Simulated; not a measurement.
## Nudged elastic band run: BBrF₂H₂

Input file:

```yaml
crystal:
  periodic: [false, false, false]
  atoms:
    - { symbol: B, position_ang: [-0.006953, -0.459049, -0.163854] }
    - { symbol: F, position_ang: [0.01071, -0.572946, 1.138686] }
    - { symbol: F, position_ang: [1.133848, -0.506111, -0.790581] }
    - { symbol: H, position_ang: [-1.031257, -0.337419, -0.753005] }
    - { symbol: Br, position_ang: [0.028623, 3.045747, 1.188333] }
    - { symbol: H, position_ang: [0.132832, 2.112379, 2.237721] }
basis:
  gaussian: { orbitals: def2-SVP }
hamiltonian:
  xc: hf
neb:
  order_check: false
  images: 7
  f_tol: 0.05
  max_iterations: 60
  optimiser: lbfgs
  climbing: immediate
  final_atoms:
    - { symbol: B, position_ang: [-0.0079611, 0.48001205, -0.46041758] }
    - { symbol: F, position_ang: [0.00284883, -0.07161308, 2.12043647] }
    - { symbol: F, position_ang: [1.13598352, -0.11546685, -0.60864389] }
    - { symbol: H, position_ang: [-1.03444344, -0.09971478, -0.58959432] }
    - { symbol: Br, position_ang: [-0.00998536, 2.39283993, -0.16643908] }
    - { symbol: H, position_ang: [0.18136055, 0.69654374, 2.5619584] }
  initial_path:
    images:
      - { positions_ang: [[-0.006953, -0.459049, -0.163854], [0.01071, -0.572946, 1.138686], [1.133848, -0.506111, -0.790581], [-1.031257, -0.337419, -0.753005], [0.028623, 3.045747, 1.188333], [0.132832, 2.112379, 2.237721]] }
      - { positions_ang: [[-0.00549707, -0.34783959, -0.11865356], [0.0086747, -0.42057345, 1.27555754], [1.1355126, -0.38820943, -0.75425352], [-1.03167883, -0.26108519, -0.70862859], [0.04789473, 2.84062752, 1.06296443], [0.11289686, 1.85968115, 2.1003137]] }
      - { positions_ang: [[-0.00404113, -0.23663019, -0.07345313], [0.00663941, -0.26820091, 1.41242908], [1.1371772, -0.27030786, -0.71792605], [-1.03210065, -0.18475138, -0.66425217], [0.06716645, 2.63550804, 0.93759587], [0.09296172, 1.6069833, 1.9629064]] }
      - { positions_ang: [[-0.0025852, -0.12542078, -0.02825269], [0.00460411, -0.11582836, 1.54930063], [1.13884181, -0.15240629, -0.68159857], [-1.03252248, -0.10841758, -0.61987576], [0.08643818, 2.43038855, 0.8122273], [0.07302658, 1.35428545, 1.82549909]] }
      - { positions_ang: [[-0.00112926, -0.01421138, 0.01694774], [0.00256881, 0.03654419, 1.68617217], [1.14050641, -0.03450472, -0.64527109], [-1.0329443, -0.03208377, -0.57549935], [0.10570991, 2.22526907, 0.68685874], [0.05309144, 1.10158761, 1.68809179]] }
      - { positions_ang: [[-0.00283722, 0.10934448, -0.10239359], [0.00263881, 0.00950487, 1.79473824], [1.13937569, -0.05474525, -0.63611429], [-1.03331909, -0.04899152, -0.57902309], [0.07678609, 2.26716179, 0.47353428], [0.08515871, 1.00032664, 1.90655844]] }
      - { positions_ang: [[-0.00454518, 0.23290033, -0.22173492], [0.00270882, -0.01753445, 1.90330432], [1.13824496, -0.07498578, -0.62695749], [-1.03369387, -0.06589928, -0.58254683], [0.04786228, 2.3090545, 0.26020983], [0.11722599, 0.89906567, 2.1250251]] }
      - { positions_ang: [[-0.00625314, 0.35645619, -0.34107625], [0.00277882, -0.04457376, 2.01187039], [1.13711424, -0.09522632, -0.61780069], [-1.03406865, -0.08280703, -0.58607058], [0.01893846, 2.35094721, 0.04688537], [0.14929327, 0.79780471, 2.34349175]] }
      - { positions_ang: [[-0.0079611, 0.48001205, -0.46041758], [0.00284883, -0.07161308, 2.12043647], [1.13598352, -0.11546685, -0.60864389], [-1.03444344, -0.09971478, -0.58959432], [-0.00998536, 2.39283993, -0.16643908], [0.18136055, 0.69654374, 2.5619584]] }
```

Launched with:

```bash
$ dft run input.yaml --threads 1 --pin off --max-ram 2048MiB --backend cpu --events-out ev --progress --plain --runs-dir out
```

Output, in part (warnings, iteration lines, the closing report on the highest movable image, with atoms numbered from 0):

```
NEB end point (image 0): max|allowed force component| = 1.843e-2 eV/Å (the criterion of neb.relax_end_points is 1.000e-2)
NEB end point (image 8): max|allowed force component| = 4.315e-3 eV/Å (the criterion of neb.relax_end_points is 1.000e-2)
NEB iter   1: max|band force component| = 5.260e0 eV/Å  barrier→ = 3.4053 eV  barrier← = 2.4368 eV  CI = image 4  Δτ_max = 0.0797 Å  (315 SCF iters)
NEB iter   2: max|band force component| = 2.575e0 eV/Å  barrier→ = 2.6522 eV  barrier← = 1.6837 eV  CI = image 4  Δτ_max = 0.1113 Å  (240 SCF iters)
NEB iter   3: max|band force component| = 4.752e0 eV/Å  barrier→ = 2.2351 eV  barrier← = 1.2666 eV  CI = image 4  Δτ_max = 0.0682 Å  (241 SCF iters)
NEB iter   4: max|band force component| = 2.440e0 eV/Å  barrier→ = 2.1976 eV  barrier← = 1.2291 eV  CI = image 4  Δτ_max = 0.0138 Å  (241 SCF iters)
NEB iter   5: max|band force component| = 1.385e0 eV/Å  barrier→ = 2.1689 eV  barrier← = 1.2004 eV  CI = image 4  Δτ_max = 0.0535 Å  (247 SCF iters)
NEB iter   6: max|band force component| = 1.605e0 eV/Å  barrier→ = 2.0706 eV  barrier← = 1.1021 eV  CI = image 4  Δτ_max = 0.0231 Å  (242 SCF iters)
NEB iter   7: max|band force component| = 7.363e-1 eV/Å  barrier→ = 2.0609 eV  barrier← = 1.0925 eV  CI = image 4  Δτ_max = 0.0136 Å  (247 SCF iters)
NEB iter   8: max|band force component| = 8.117e-1 eV/Å  barrier→ = 2.0520 eV  barrier← = 1.0835 eV  CI = image 4  Δτ_max = 0.0118 Å  (249 SCF iters)
NEB iter   9: max|band force component| = 3.933e-1 eV/Å  barrier→ = 2.0479 eV  barrier← = 1.0795 eV  CI = image 4  Δτ_max = 0.0189 Å  (246 SCF iters)
NEB iter  10: max|band force component| = 9.100e-1 eV/Å  barrier→ = 2.0405 eV  barrier← = 1.0720 eV  CI = image 4  Δτ_max = 0.0132 Å  (248 SCF iters)
NEB iter  11: max|band force component| = 4.857e-1 eV/Å  barrier→ = 2.0391 eV  barrier← = 1.0706 eV  CI = image 4  Δτ_max = 0.0051 Å  (244 SCF iters)
NEB iter  12: max|band force component| = 5.390e-1 eV/Å  barrier→ = 2.0378 eV  barrier← = 1.0694 eV  CI = image 4  Δτ_max = 0.0079 Å  (250 SCF iters)
NEB iter  13: max|band force component| = 2.772e-1 eV/Å  barrier→ = 2.0370 eV  barrier← = 1.0686 eV  CI = image 4  Δτ_max = 0.0099 Å  (245 SCF iters)
NEB iter  14: max|band force component| = 6.221e-1 eV/Å  barrier→ = 2.0355 eV  barrier← = 1.0670 eV  CI = image 4  Δτ_max = 0.0091 Å  (248 SCF iters)
NEB iter  15: max|band force component| = 3.381e-1 eV/Å  barrier→ = 2.0351 eV  barrier← = 1.0666 eV  CI = image 4  Δτ_max = 0.0039 Å  (247 SCF iters)
NEB iter  16: max|band force component| = 3.791e-1 eV/Å  barrier→ = 2.0348 eV  barrier← = 1.0663 eV  CI = image 4  Δτ_max = 0.0056 Å  (246 SCF iters)
NEB iter  17: max|band force component| = 2.207e-1 eV/Å  barrier→ = 2.0345 eV  barrier← = 1.0661 eV  CI = image 4  Δτ_max = 0.0080 Å  (246 SCF iters)
NEB iter  18: max|band force component| = 4.540e-1 eV/Å  barrier→ = 2.0340 eV  barrier← = 1.0655 eV  CI = image 4  Δτ_max = 0.0066 Å  (248 SCF iters)
NEB iter  19: max|band force component| = 2.492e-1 eV/Å  barrier→ = 2.0339 eV  barrier← = 1.0654 eV  CI = image 4  Δτ_max = 0.0031 Å  (245 SCF iters)
NEB iter  20: max|band force component| = 2.803e-1 eV/Å  barrier→ = 2.0337 eV  barrier← = 1.0653 eV  CI = image 4  Δτ_max = 0.0042 Å  (247 SCF iters)
NEB iter  21: max|band force component| = 1.757e-1 eV/Å  barrier→ = 2.0336 eV  barrier← = 1.0652 eV  CI = image 4  Δτ_max = 0.0066 Å  (248 SCF iters)
NEB iter  22: max|band force component| = 3.474e-1 eV/Å  barrier→ = 2.0334 eV  barrier← = 1.0649 eV  CI = image 4  Δτ_max = 0.0051 Å  (249 SCF iters)
NEB iter  23: max|band force component| = 1.914e-1 eV/Å  barrier→ = 2.0333 eV  barrier← = 1.0648 eV  CI = image 4  Δτ_max = 0.0024 Å  (247 SCF iters)
NEB iter  24: max|band force component| = 2.153e-1 eV/Å  barrier→ = 2.0333 eV  barrier← = 1.0648 eV  CI = image 4  Δτ_max = 0.0032 Å  (247 SCF iters)
NEB iter  25: max|band force component| = 1.399e-1 eV/Å  barrier→ = 2.0332 eV  barrier← = 1.0647 eV  CI = image 4  Δτ_max = 0.0053 Å  (245 SCF iters)
NEB iter  26: max|band force component| = 2.759e-1 eV/Å  barrier→ = 2.0331 eV  barrier← = 1.0646 eV  CI = image 4  Δτ_max = 0.0041 Å  (244 SCF iters)
NEB iter  27: max|band force component| = 1.516e-1 eV/Å  barrier→ = 2.0330 eV  barrier← = 1.0646 eV  CI = image 4  Δτ_max = 0.0019 Å  (248 SCF iters)
NEB iter  28: max|band force component| = 1.699e-1 eV/Å  barrier→ = 2.0330 eV  barrier← = 1.0645 eV  CI = image 4  Δτ_max = 0.0026 Å  (247 SCF iters)
NEB iter  29: max|band force component| = 1.116e-1 eV/Å  barrier→ = 2.0330 eV  barrier← = 1.0645 eV  CI = image 4  Δτ_max = 0.0043 Å  (245 SCF iters)
NEB iter  30: max|band force component| = 2.250e-1 eV/Å  barrier→ = 2.0329 eV  barrier← = 1.0644 eV  CI = image 4  Δτ_max = 0.0033 Å  (247 SCF iters)
NEB iter  31: max|band force component| = 1.228e-1 eV/Å  barrier→ = 2.0329 eV  barrier← = 1.0644 eV  CI = image 4  Δτ_max = 0.0015 Å  (247 SCF iters)
NEB iter  32: max|band force component| = 1.368e-1 eV/Å  barrier→ = 2.0329 eV  barrier← = 1.0644 eV  CI = image 4  Δτ_max = 0.0021 Å  (246 SCF iters)
NEB iter  33: max|band force component| = 8.936e-2 eV/Å  barrier→ = 2.0328 eV  barrier← = 1.0644 eV  CI = image 4  Δτ_max = 0.0036 Å  (244 SCF iters)
NEB iter  34: max|band force component| = 1.871e-1 eV/Å  barrier→ = 2.0328 eV  barrier← = 1.0643 eV  CI = image 4  Δτ_max = 0.0028 Å  (246 SCF iters)
NEB iter  35: max|band force component| = 1.011e-1 eV/Å  barrier→ = 2.0328 eV  barrier← = 1.0643 eV  CI = image 4  Δτ_max = 0.0012 Å  (247 SCF iters)
NEB iter  36: max|band force component| = 1.118e-1 eV/Å  barrier→ = 2.0328 eV  barrier← = 1.0643 eV  CI = image 4  Δτ_max = 0.0017 Å  (244 SCF iters)
NEB iter  37: max|band force component| = 7.176e-2 eV/Å  barrier→ = 2.0328 eV  barrier← = 1.0643 eV  CI = image 4  Δτ_max = 0.0030 Å  (244 SCF iters)
NEB iter  38: max|band force component| = 1.580e-1 eV/Å  barrier→ = 2.0327 eV  barrier← = 1.0643 eV  CI = image 4  Δτ_max = 0.0024 Å  (246 SCF iters)
NEB iter  39: max|band force component| = 8.433e-2 eV/Å  barrier→ = 2.0327 eV  barrier← = 1.0642 eV  CI = image 4  Δτ_max = 0.0010 Å  (246 SCF iters)
NEB iter  40: max|band force component| = 9.252e-2 eV/Å  barrier→ = 2.0327 eV  barrier← = 1.0642 eV  CI = image 4  Δτ_max = 0.0014 Å  (245 SCF iters)
NEB iter  41: max|band force component| = 5.896e-2 eV/Å  barrier→ = 2.0327 eV  barrier← = 1.0642 eV  CI = image 4  Δτ_max = 0.0026 Å  (244 SCF iters)
NEB iter  42: max|band force component| = 1.352e-1 eV/Å  barrier→ = 2.0327 eV  barrier← = 1.0642 eV  CI = image 4  Δτ_max = 0.0020 Å  (248 SCF iters)
NEB iter  43: max|band force component| = 7.114e-2 eV/Å  barrier→ = 2.0327 eV  barrier← = 1.0642 eV  CI = image 4  Δτ_max = 0.0009 Å  (243 SCF iters)
NEB iter  44: max|band force component| = 7.741e-2 eV/Å  barrier→ = 2.0327 eV  barrier← = 1.0642 eV  CI = image 4  Δτ_max = 0.0012 Å  (246 SCF iters)
NEB iter  45: max|band force component| = 5.455e-2 eV/Å  barrier→ = 2.0327 eV  barrier← = 1.0642 eV  CI = image 4  Δτ_max = 0.0025 Å  (245 SCF iters)
NEB iter  46: max|band force component| = 1.170e-1 eV/Å  barrier→ = 2.0327 eV  barrier← = 1.0642 eV  CI = image 4  Δτ_max = 0.0018 Å  (246 SCF iters)
NEB iter  47: max|band force component| = 6.062e-2 eV/Å  barrier→ = 2.0327 eV  barrier← = 1.0642 eV  CI = image 4  Δτ_max = 0.0008 Å  (245 SCF iters)
NEB iter  48: max|band force component| = 6.540e-2 eV/Å  barrier→ = 2.0327 eV  barrier← = 1.0642 eV  CI = image 4  Δτ_max = 0.0010 Å  (245 SCF iters)
NEB iter  49: max|band force component| = 5.036e-2 eV/Å  barrier→ = 2.0327 eV  barrier← = 1.0642 eV  CI = image 4  Δτ_max = 0.0023 Å  (246 SCF iters)
NEB iter  50: max|band force component| = 1.023e-1 eV/Å  barrier→ = 2.0327 eV  barrier← = 1.0642 eV  CI = image 4  Δτ_max = 0.0015 Å  (245 SCF iters)
NEB iter  51: max|band force component| = 5.211e-2 eV/Å  barrier→ = 2.0327 eV  barrier← = 1.0642 eV  CI = image 4  Δτ_max = 0.0007 Å  (244 SCF iters)
NEB iter  52: max|band force component| = 5.574e-2 eV/Å  barrier→ = 2.0327 eV  barrier← = 1.0642 eV  CI = image 4  Δτ_max = 0.0009 Å  (243 SCF iters)
NEB iter  53: max|band force component| = 4.641e-2 eV/Å  barrier→ = 2.0327 eV  barrier← = 1.0642 eV  CI = image 4  Δτ_max = 0.0000 Å  (637 SCF iters)
Total energy: -76101.98806419 eV, -2796.6964775788 hartree
Atom 0 at     0.011785     0.153041     0.017559 Å, force     0.002814    -0.000220    -0.000197 eV/Å
Atom 1 at     0.039446    -0.081717     1.513152 Å, force     0.002810    -0.000035     0.000170 eV/Å
Atom 2 at     1.152188    -0.171964    -0.510498 Å, force    -0.000662    -0.004071    -0.000144 eV/Å
Atom 3 at    -1.045002    -0.044639    -0.470460 Å, force     0.000300     0.004889     0.000542 eV/Å
Atom 4 at     0.048883     2.416485     0.635739 Å, force    -0.003430    -0.000118    -0.000485 eV/Å
Atom 5 at     0.060504     1.011395     1.671808 Å, force    -0.001832    -0.000446     0.000115 eV/Å
Dipole moment:    -0.178343    -0.269849     0.173444 e Å
```

The forces met the threshold. Neighbouring images differ by up to 1.3 eV, so the band resolves the path poorly. Another band between the same ends (7 images) ends at a top of the same energy, where a vibrational analysis finds 1 clearly imaginary mode. The orbitals stay closed-shell, which can raise the energy where a bond breaks towards radicals; this wasn't checked here.

Final band (atoms are numbered from 1 in the order of the input):

```json
{"image": "0", "path coordinate (Å)": "0.00", "energy (eV)": "0.00", "B1–F2 (Å)": "1.31", "Br5–H6 (Å)": "1.41", "B1–Br5 (Å)": "3.76"}
{"image": "1", "path coordinate (Å)": "0.49", "energy (eV)": "0.02", "B1–F2 (Å)": "1.31", "Br5–H6 (Å)": "1.41", "B1–Br5 (Å)": "3.42"}
{"image": "2", "path coordinate (Å)": "0.98", "energy (eV)": "0.15", "B1–F2 (Å)": "1.32", "Br5–H6 (Å)": "1.41", "B1–Br5 (Å)": "3.09"}
{"image": "3", "path coordinate (Å)": "1.48", "energy (eV)": "0.76", "B1–F2 (Å)": "1.35", "Br5–H6 (Å)": "1.45", "B1–Br5 (Å)": "2.67"}
{"image": "4", "path coordinate (Å)": "1.97", "energy (eV)": "2.03", "B1–F2 (Å)": "1.51", "Br5–H6 (Å)": "1.75", "B1–Br5 (Å)": "2.35"}
{"image": "5", "path coordinate (Å)": "2.36", "energy (eV)": "1.55", "B1–F2 (Å)": "1.77", "Br5–H6 (Å)": "2.07", "B1–Br5 (Å)": "2.10"}
{"image": "6", "path coordinate (Å)": "2.76", "energy (eV)": "1.15", "B1–F2 (Å)": "2.13", "Br5–H6 (Å)": "2.40", "B1–Br5 (Å)": "1.98"}
{"image": "7", "path coordinate (Å)": "3.15", "energy (eV)": "1.00", "B1–F2 (Å)": "2.46", "Br5–H6 (Å)": "2.75", "B1–Br5 (Å)": "1.95"}
{"image": "8", "path coordinate (Å)": "3.54", "energy (eV)": "0.97", "B1–F2 (Å)": "2.64", "Br5–H6 (Å)": "3.22", "B1–Br5 (Å)": "1.94"}
```

Time of the run: 8.5 min on 1 thread of Arm Neoverse V1, on a shared host, peak memory 0.16 GiB.
